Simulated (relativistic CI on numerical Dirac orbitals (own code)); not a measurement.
## Bh⁹⁰⁺: q coefficients and field-shift factors

Calculated at this level of theory: Dirac-Coulomb-Breit CI, separate exchange-only KLI orbitals for each configuration, derivatives by finite differences, unscaled Slater integrals, QED left out (own radial code, finite nucleus).

Configurations in the expansion (outside the closed core [Ne]): 3s2 3p5, 3s2 3p4 3d, 3s 3p6, 3s2 3p3 3d2, 3s 3p5 3d, 3p5 3d2, 3s 3p4 3d2, 3p6 3d. Levels of other configurations are missing.

With x = (α/α₀)² − 1 an excitation energy changes as ω = ω₀ + qx; K = 2q/ω₀ is the relative enhancement. Terms are leading LS components, so labels can repeat. The field-shift factor is F = δν/δ⟨r²⟩ for the transition from the lowest level.

Lowest level 3s2 3p5 2P°_3/2.

```
              Level  ω₀ (cm⁻¹)   q (cm⁻¹)  F (GHz/fm²)
  3s2 3p4 3d 2D_3/2    3147926     376000          463
  3s2 3p4 3d 4D_5/2    3237500     368800          475
  3s2 3p4 3d 2F_7/2    3247291     339400          481
  3s2 3p4 3d 4P_1/2    3250210     382900          428
  3s2 3p4 3d 2D_3/2    3538853     389600          505
3s2 3p3 3d2 4F°_3/2    6465676     777000         1030
3s2 3p3 3d2 2F°_5/2    6550979     768800         1010
3s2 3p3 3d2 2G°_7/2    6551165     745400         1040
3s2 3p3 3d2 4D°_1/2    6563124     783600          975
  3s2 3p4 3d 2F_7/2    6636769  4.014e+06         1150
  3s2 3p4 3d 4F_9/2    6654413  3.999e+06         1180
  3s2 3p4 3d 2P_1/2    6792115  4.058e+06         1000
3s2 3p3 3d2 2P°_3/2    6909423     820800         1040
```

At this charge energies of transitions that change n are usually good to better than 1 %, and those within a shell (Δn = 0) to a few per cent.

(1) Which transition from the lowest level has the largest |K|?

Results:

(1) 3s2 3p4 3d 2F_7/2 at 6636769 cm⁻¹, K = 1.21.
